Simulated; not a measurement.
Reactions of `B[SiH2][SiH2]O`.

Gas-phase electronic energies from the program, PBE0-D4/def2-TZVP geometries. CCSD(T)/CBS adds triple-zeta CCSD(T) − MP2 to the extrapolated MP2 energy (def2 sets, frozen cores). This one scheme is used for every species. Functionals use def2-TZVPP. Open shells (•) are unrestricted, without spin–orbit coupling. For Se outer-core shells are correlated without core-valence functions, which leaves a few kJ/mol of doubt a bond. Scalar relativity is left out up to krypton. Each species was taken in one conformer, which may not be the lowest.

| reaction | r2SCAN-D4 (kcal/mol) | HF/CBS(def2) (kcal/mol) | CCSD(T)/CBS(def2) (kcal/mol) |
| --- | --- | --- | --- |
| `B[SiH2][SiH2]O` → `[BH2]`• + `O[SiH2][SiH2]`• | 83.5 | 62.7 | 88.7 |
| `B[SiH2][SiH2]O` + `C[SeH]` → `B[SeH]` + `C[SiH2][SiH2]O` | -36.6 | -34.8 | -36.8 |
| `B[SiH2][SiH2]O` + `Cl[BH][ZnH]` → `O[SiH2][BH][ZnH]` + `B[SiH2]Cl` | 5.2 | -1.4 | 3.2 |
| `B[SiH2][SiH2]O` + `C=C([SiH3])S` → `BSC(=C)[SiH3]` + `O[SiH2][SiH3]` | -28.9 | -27.6 | -29.3 |
| `B[SiH2][SiH2]O` + `CCl` → `O[SiH2][SiH2]CCl` + BH₃ | 3.2 | -0.1 | 0.6 |
| `B[SiH2][SiH2]O` + `CCOCC` → `B[SiH2]OCC` + `CC[SiH2]O` | -33.0 | -39.4 | -35.8 |
| `B[SiH2][SiH2]O` + `O[Si]1(Cl)CN1` → `B[Si]1(O)CN1` + `O[SiH2][SiH2]Cl` | 4.2 | 2.9 | 3.5 |
| `B[SiH2][SiH2]O` + `C[SiH2]BO` → `B[SiH2]B[SiH2]C` + `O[SiH2]O` | 7.9 | 5.8 | 6.6 |
| `B[SiH2][SiH2]O` + `[SiH3]C(Cl)Cl` → `O[SiH2]C([SiH3])Cl` + `B[SiH2]Cl` | -40.1 | -47.1 | -42.3 |
| `B[SiH2][SiH2]O` + `COC(C)=N` → `CC(=N)O[SiH2]O` + `B[SiH2]C` | -44.9 | -49.5 | -47.2 |

Largest T1 diagnostic: 0.015, for `Cl[BH][ZnH]`.

Wall times of runs on species here (3 to 15 atoms): PBE0-D4/def2-TZVPP single point (29 runs), 0.45 to 6 s each on 2 to 4 threads, plus one NVIDIA H100 GPU for one of the runs; CCSD(T)/def2-TZVPP single point (27 runs), 0.85 s to 10 min each on 2 to 4 threads, plus one NVIDIA H100 GPU for 2 of the runs. They ran on various AMD EPYC, Arm Neoverse and Intel Xeon processors (where recorded). Some hosts and some GPUs were shared, and the program was a development build.
